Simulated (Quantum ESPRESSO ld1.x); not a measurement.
Values are calculated unless marked as measured or tabulated.
All-electron atom: the astatine ion At8+ in [Kr] 4d10 4f14 5s1.75 5p6 5d9.25 (fractional occupations, a model configuration). Code: ld1.x of Quantum ESPRESSO 7.5. Model: Dirac Kohn-Sham, PBEsol, spin-unpolarised, spherical densities, point nucleus; open shells are shared between the two j in proportion to 2j + 1.

Spin-orbit splittings of the eigenvalues, e(l+1/2) - e(l-1/2), with zeta = 2 splitting/(2l+1) and mean radii in bohr:

shell	occ.	splitting (eV)	zeta (eV)	<r> j=l-1/2	<r> j=l+1/2
2p	6	2600	1733	0.05196	0.06126
3p	6	586.0	390.7	0.1560	0.1728
3d	10	123.2	49.29	0.1498	0.1549
4p	6	146.6	97.71	0.3632	0.3982
4d	10	27.34	10.94	0.3998	0.4108
4f	14	6.522	1.863	0.4139	0.4197
5p	6	30.82	20.55	0.8255	0.9050
5d	9.25	4.415	1.766	1.044	1.071

Timing: the calculation behind this needed 0.91 s of wall time on one thread of Intel Xeon at 2.6 GHz. The host was shared with other jobs, which can slow a run.
